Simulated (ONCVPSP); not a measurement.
**PBE ONCV dataset for chromium (Cr), scalar-relativistic all-electron reference.**

ONCVPSP 4.0.1 input, shortened (lines: element, Z, core and valence counts, functional; n l f; lmax; l rc ep ncon nbas qcut; lloc lpopt rc5 dvloc0; l nproj debl; icmod fcfact rcfact), PBE, scalar-relativistic:

```
  Cr 24.00    3    4        4      upf
    1    0    2.00
    2    0    2.00
    2    1    6.00
    3    0    2.00
    3    1    6.00
    3    2    5.00
    4    0    1.00
    2
    0    1.25    0.00    4    7   11.60
    1    1.45    0.00    4    7    8.10
    2    2.15    0.00    4    9    7.80
    4    5    1.15    0.00
    0    2    3.30
    1    2    0.40
    2    2    1.50
    3    4.00    1.65
```

In the p channel the program set the typed energies aside and used -1.670, 0.250 Ha.

All-electron outer shells of the reference configuration (PBE, scalar-relativistic, ld1.x):

```csv
shell,level (eV),outermost node (bohr),outermost maximum (bohr)
2p,-560.70,–,0.20
3s,-73.99,0.36,0.78
3p,-45.44,0.33,0.80
4s,-4.01,1.12,2.74
3d,-2.91,–,0.84
```

(1) Estimate the cutoffs (Ha) at which the residual kinetic energy of the hardest occupied pseudo-wave falls to 1 and 0.1 mHa per electron.

(2) What does a ghost test show?

(3) Which valence shell sets the plane-wave cutoff?

Answers

(1) 41 Ha and 48 Ha.

(2) No bound ghost flagged; no localised positive-energy state flagged.

(3) 3s: 41 Ha for 1 mHa per electron, against 32 Ha for 4s.

Its largest configuration-test error is +16 meV (3s2 3p6 3d4 4s0). 1 of 4 tests not solved or not reliable.

Timing: the ONCVPSP run behind this took 4.5 s of wall time on one thread (processor not recorded).
